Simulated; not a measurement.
Results of the Gaussian-basis code of the program.

A structure relaxed at PBE0-D4/def2-TZVP, charge 0, multiplicity 1:

```
atom   x (Å)   y (Å)   z (Å)
  N1   1.589   0.861  -0.449
 Si2   0.451  -0.263   0.071
  F3   1.295  -1.579   0.381
  C4  -1.316  -0.475  -0.291
  N5  -0.850   0.228   0.977
  H6   1.352   1.822  -0.620
  H7   2.484   0.592  -0.818
  H8  -1.920   0.147  -0.951
  H9  -1.752  -1.466  -0.151
 H10  -1.334   0.134   1.851
```

(1) Give its formula and SMILES.

(2) Summarise the bond lengths by kind.

Results:

(1) CH5FN2Si, `N[Si]1(F)CN1`.

(2) 2 × N–Si 1.660 to 1.682 Å; 3 × H–N 1.004 to 1.005 Å; 1 × F–Si 1.593 Å; 1 × C–Si 1.817 Å; 1 × C–N 1.523 Å; 2 × C–H 1.089 to 1.092 Å.

Wall times of runs on this molecule (10 atoms): PBE0-D4/def2-TZVP relaxation, 18 s; PBE0-D4/def2-TZVP vibrational analysis, 68 s. They ran on 4 threads of Intel Xeon 6975P-C. The hosts were shared, and the program was a development build.
